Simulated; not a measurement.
Reaction (substitution at a C–Ge bond): `[CH3][Ge]([OH])([OH])[F]` + `NC[TeH]` → `CNC[TeH]` + `[OH][GeH]([OH])[F]`

Program: an electronic-structure code. Geometries: PBE0-D4/def2-TZVP. ΔE: electronic, gas phase. CBS: MP2 limit from def2 TZ/QZ plus the TZ coupled-cluster correction, frozen cores. DFT in def2-TZVPP. Elements past krypton have def2 core potentials. For Ge, Te outer-core shells are correlated without core-valence functions, which leaves a few kJ/mol of doubt a bond. Scalar relativity is left out up to krypton. Each species was taken in one conformer, which may not be the lowest.

Is it downhill or uphill in electronic energy at CCSD(T)/CBS, and by how much? (Best estimate.)

Computed: Uphill: ΔE = +0.81 eV.

What do these levels give: LDA (SPW92), BLYP-D4, r2SCAN-D4, B2PLYP, BLYP, r2SCAN0, LC-ωPBE, HF/def2-SVP, CCSD(T)/def2-TZVPP, MP2/def2-QZVPP, HF/CBS(def2), CCSD/CBS(def2)? (Best estimate.)

The program gave: LDA (SPW92) 0.70, BLYP-D4 0.74, r2SCAN-D4 0.79, B2PLYP 0.77, BLYP 0.74, r2SCAN0 0.80, LC-ωPBE 0.78, HF/def2-SVP 0.63, CCSD(T)/def2-TZVPP 0.78, MP2/def2-QZVPP 0.81, HF/CBS(def2) 0.71, CCSD/CBS(def2) 0.81 eV.

Largest T1 diagnostic among the species: 0.012.

In def2-TZVPP, CCSD(T) changes the Hartree–Fock value by +0.06 eV (the triples alone add −0.00 eV) and MP2 changes it by +0.08 eV. At CCSD(T), def2-SVP lies −0.21 eV from the extrapolated value and def2-TZVPP −0.02 eV.

Wall-clock times of runs on species here (7 to 11 atoms): BLYP-D4/def2-TZVPP single point (4 runs), 1 to 2.1 s each; r2SCAN-D4/def2-TZVPP single point (4 runs), 2.3 to 5 s each; MP2/def2-QZVPP single point (4 runs), 13 to 25 s each; CCSD(T)/def2-TZVPP single point (4 runs), 63 s to 3.7 min each. They ran on 2 to 4 threads of Arm Neoverse V1 or Intel Xeon 6975P-C (where recorded). Some hosts were shared, and the program was a development build.
